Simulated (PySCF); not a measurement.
# How methods differ on the ionisation energy of At⁸³⁺

At⁸³⁺ 1s2 (1S) → At⁸⁴⁺ 1s1 (2S), as a difference of total energies. Calculation: PySCF 2.14, in an uncontracted even-tempered set (16 s from 290 bohr⁻², ratio 2.2; 7 p from 430 bohr⁻², ratio 2.4; 4 d from 1300 bohr⁻², ratio 2.4; 3 f from 1900 bohr⁻², ratio 2.4; 3 g from 2900 bohr⁻², ratio 2.4); scalar relativity by spin-free X2C-1e. Correlated levels: nothing frozen; virtual orbitals above 40 to 60 times the deepest correlated orbital energy dropped. The calculations carry no spin-orbit coupling.

| method | ionisation energy (eV) |
| --- | --- |
| UHF | 108241.2 |
| MP2 (all electrons) | 108243.6 |
| SCS-MP2 (all electrons) | 108244.0 |
| CCSD (all electrons) | 108243.6 |

Q: How much does correlation contribute at MP2 (all electrons)?

A: 108243.6 − (108241.2) = 2.4 eV, measured against UHF.

For this ion Breit and QED terms and the two-electron picture change, all absent here, outweigh the differences among the correlated methods.

With two correlated electrons CCSD is exact in that space.

For comparison: 107930 ± 0.4 eV (theoretical estimate listed by NIST; NIST Atomic Spectra Database, ionization energies).
